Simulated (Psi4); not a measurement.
Input for Psi4:
```
memory 2 GB

molecule {
1 1
  C    -1.13733988   -0.15488493    0.31956678
  S     0.57631004    0.06030404   -0.26311906
  H    -1.76532359    0.54315093   -0.22980945
  H    -1.44558655   -1.16978631    0.07792438
  H    -1.21784394    0.02192839    1.38740599
  H     0.83830333    1.23610769    0.35754640
  H     1.19352933   -0.66695567    0.69943691
}

set basis def2-svp

energy('cam-b3lyp')
print_variables()
```

Q: Give the number of basis functions at the level Psi4 with CAM-B3LYP/def2-SVP.

A: 57

Q: Predict the nuclear repulsion energy from CAM-B3LYP/def2-SVP.

A: 64.5812 Eh

Q: Estimate the total energy that CAM-B3LYP/def2-SVP returns for this input.

A: -438.8242 Eh
